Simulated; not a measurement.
# CH3BFGa: which of two structures lies lower

We compare a, `FB[CH2][Ga]`, a singlet, with b, a singlet given by its coordinates. Both are isolated molecules in the gas phase, relaxed with PBE0-D3(BJ)/def2-SVP; the shapes shown needn't be the lowest conformers.

a (Å):

```xyz
7

C     0.8755   -0.9178    1.3870
B    -0.5226   -0.3646    1.6103
F    -1.2095    0.1728    0.5914
Ga    0.8302   -2.8750    0.6871
H    -1.1256   -0.4516    2.6625
H     1.4907   -1.0084    2.2985
H     1.4420   -0.4400    0.5661
```

b (Å):

```xyz
7

C    -0.7322   -1.1699   -0.5163
B     0.3274   -1.8251    0.0772
F     1.3357   -2.3190    0.6982
Ga   -0.7569    0.6070    0.2319
H    -1.4685   -1.4756   -1.2566
H    -1.8544    1.6193   -0.2377
H     0.3403    0.9726    1.2972
```

Close contacts (Å): C1–B2 1.38, C1–Ga4 1.93, B2–F3 1.28, B2–Ga4 2.67, C1–H5 1.09, Ga4–H6 1.57, Ga4–H7 1.57.

Question: Estimate E(b) − E(a) at the level CCSD(T)/def2-TZVP.

Answer: Calculated at CCSD(T)/def2-TZVP: E(b) − E(a) = +1.439 eV, so structure a lies lower.

How the difference moves with the method:

```csv
level,geometry,E(b) − E(a) (eV),departure from the last row (eV),"job, with rough time for the two"
PBE0-D3(BJ)/def2-SVP,PBE0-D3(BJ)/def2-SVP,+1.539,+0.099,"optimisation, 28 s"
HF/def2-TZVP,PBE0-D3(BJ)/def2-SVP,+1.565,+0.125,part of the CCSD(T) run
MP2/def2-TZVP,PBE0-D3(BJ)/def2-SVP,+1.335,−0.105,part of the CCSD(T) run
CCSD(T)/def2-TZVP,PBE0-D3(BJ)/def2-SVP,+1.439,,"single point, 96 s"
```

The levels shown agree on the order. The largest departure from CCSD(T)/def2-TZVP is that of HF/def2-TZVP, 0.125 eV. Levels run at GFN2-xTB geometries aren't shown.

With harmonic frequencies from PBE0-D3(BJ)/def2-SVP (ideal gas, rigid rotor, one conformer each, 298.15 K, 1 atm): on the last row, ΔE + ΔZPE = +1.263, ΔH = +1.274, ΔG = +1.268 eV.

The correlated steps freeze 12 core orbitals; the filled d shell of Ga is correlated, in a basis made for valence electrons. Mirror images aren't counted in ΔG. Programs: an electronic-structure code; the last row on 2 threads of Arm Neoverse V1 on a shared host.
